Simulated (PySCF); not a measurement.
Sn(OH)3OCH3 + fluoroform → Sn(OH)3CF3 + methanol

Reaction: Sn(OH)3OCH3 + fluoroform → Sn(OH)3CF3 + methanol. Separate species in the gas phase, each in one low structure relaxed by PBE0-D3(BJ)/def2-SVP, with no frequency check at that level.

| species | role | SMILES | charge | multiplicity |
| --- | --- | --- | --- | --- |
| Sn(OH)3OCH3 | reactant | C[O][Sn]([OH])([OH])[OH] | 0 | 1 |
| fluoroform | reactant | FC(F)F | 0 | 1 |
| Sn(OH)3CF3 | product | [OH][Sn]([OH])([OH])[C](F)(F)F | 0 | 1 |
| methanol | product | CO | 0 | 1 |

Electronic reaction energies: PBE0-D4/def2-SVPD +14.1 kcal/mol (PySCF).

**Question.** What does PBE0-D3(BJ)/def2-SVPD give?

**Answer.** +14.2 kcal/mol.

Atoms past Kr carry effective core potentials.

Time and hardware: two timed runs behind this (inputs of 12 atoms) took 22 s of wall time each, on one thread of Intel Xeon 6975P-C. The hosts were shared, so the times are rough.
